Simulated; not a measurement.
Reaction (ligand exchange at a B–O bond): `BOCCO` + `O[SiH2][GeH3]` → `BO[SiH2][GeH3]` + `OCCO`

Program: an electronic-structure code. Geometries: PBE0-D4/def2-TZVP. ΔE: electronic, gas phase. CCSD(T)/CBS is the MP2 limit (def2-TZVPP, def2-QZVPP) plus CCSD(T) − MP2 in def2-TZVPP, frozen cores. This one scheme is used for every species. DFT in def2-TZVPP. B3LYP here is the variant with VWN-RPA as its local correlation; programs differ in this. For Ge outer-core shells are correlated without core-valence functions, which leaves a few kJ/mol of doubt a bond. Scalar relativity is left out up to krypton. Each species was taken in one conformer, which may not be the lowest.

```json
{"level": "PBE0-D4", "ΔE (kJ/mol)": "-0.9", "difference from CCSD(T)/CBS": "-1.1"}
{"level": "ωB97M-V", "ΔE (kJ/mol)": "-0.9", "difference from CCSD(T)/CBS": "-1.1"}
{"level": "B2PLYP", "ΔE (kJ/mol)": "1.8", "difference from CCSD(T)/CBS": "1.6"}
{"level": "r2SCAN", "ΔE (kJ/mol)": "-0.4", "difference from CCSD(T)/CBS": "-0.6"}
{"level": "PBE0", "ΔE (kJ/mol)": "0.7", "difference from CCSD(T)/CBS": "0.5"}
{"level": "B3LYP", "ΔE (kJ/mol)": "2.9", "difference from CCSD(T)/CBS": "2.7"}
{"level": "MP2/def2-TZVPP", "ΔE (kJ/mol)": "-0.1", "difference from CCSD(T)/CBS": "-0.3"}
{"level": "SCS-MP2/def2-TZVPP", "ΔE (kJ/mol)": "0.3", "difference from CCSD(T)/CBS": "0.1"}
{"level": "CCSD(T)/def2-TZVPP", "ΔE (kJ/mol)": "-0.5", "difference from CCSD(T)/CBS": "-0.7"}
{"level": "CCSD/CBS(def2)", "ΔE (kJ/mol)": "0.3", "difference from CCSD(T)/CBS": "0.1"}
{"level": "CCSD(T)/CBS", "ΔE (kJ/mol)": "0.2", "difference from CCSD(T)/CBS": "0"}
```

Largest T1 diagnostic among the species: 0.013.

The D4 term adds −3.1 kJ/mol with B3LYP and −1.6 kJ/mol with PBE0; it sums over pairs of atoms, weighted by their polarisabilities, and B3LYP, whose exchange is more repulsive, gets the larger term.

CCSD(T)/CBS has its own doubt, a few kJ/mol and more with outer-core shells, so smaller differences from it don't rank the levels.

Wall times of runs on species here (9 to 12 atoms): PBE0-D4/def2-TZVPP single point (4 runs), 2.9 to 7 s each on 2 to 4 threads; B97M-V/def2-TZVPP single point, 17 s on 2 threads; PBE0-D4/def2-TZVP relaxation (4 runs), 28 to 48 s each on 2 to 4 threads; PBE0-D4/def2-TZVP vibrational analysis, 3.3 min on 2 threads. They ran on AMD EPYC 7R13 or Arm Neoverse V1 (where recorded). Some hosts were shared, so the times are rough. The program was a development build.
